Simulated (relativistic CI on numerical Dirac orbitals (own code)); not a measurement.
# Sensitivity of the levels of Fr³⁰⁺ to α and to the nuclear radius

Computed by Dirac-Coulomb-Breit CI, separate exchange-only KLI orbitals for each configuration, derivatives by finite differences, unscaled Slater integrals, QED left out (own radial code, finite nucleus).

Configurations in the expansion (outside the closed core [Ar] 3d10): 4s2 4p6 4d10 4f11, 4s2 4p6 4d10 4f10 5s, 4s2 4p6 4d9 4f12, 4s2 4p6 4d10 4f9 5s2, 4s2 4p6 4d8 4f13, 4s2 4p5 4d10 4f12, 4s 4p6 4d10 4f12, 4s2 4p4 4d10 4f13. Levels of other configurations are missing.

With x = (α/α₀)² − 1 an excitation energy changes as ω = ω₀ + qx; K = 2q/ω₀ is the relative enhancement. Terms are leading LS components, so labels can repeat. The field-shift factor is F = δν/δ⟨r²⟩ for the transition from the lowest level.

Lowest level 4s2 4p6 4d10 4f11 4I°_15/2.

```csv
Level,ω₀ (cm⁻¹),q (cm⁻¹),F (GHz/fm²)
4s2 4p6 4d10 4f11 2G°_9/2,32185.3,-3461,0.335
4s2 4p6 4d10 4f11 2H°_11/2,40833.4,3976,1.01
4s2 4p6 4d10 4f11 2P°_3/2,50054.6,-1922,0.785
4s2 4p6 4d10 4f11 4I°_13/2,57788.8,58410,5
4s2 4p6 4d10 4f11 2D°_5/2,81710.6,11370,2.25
4s2 4p6 4d10 4f11 2H°_9/2,85324.9,60330,5.63
4s2 4p6 4d10 4f11 4G°_11/2,93962.8,60430,5.81
4s2 4p6 4d10 4f11 4F°_7/2,94593.2,42450,4.62
4s2 4p6 4d10 4f11 4S°_3/2,101050.7,58610,5.79
4s2 4p6 4d10 4f11 2G°_7/2,101506.6,30170,3.94
4s2 4p6 4d10 4f11 2K°_15/2,107938.5,51650,5.49
4s2 4p6 4d10 4f11 4G°_9/2,114532.4,60830,6.2
4s2 4p6 4d10 4f11 2D°_5/2,125694.3,47320,5.5
```

At this charge energies of transitions that change n are usually good to better than 1 %, and those within a shell (Δn = 0) to a few per cent. Terms inside the open d or f shell come out 10 to 20 % too wide with unscaled integrals.

Task: Which transition from the lowest level has the largest |K|?

Result: 4s2 4p6 4d10 4f11 4I°_13/2 at 57788.8 cm⁻¹, K = 2.02.
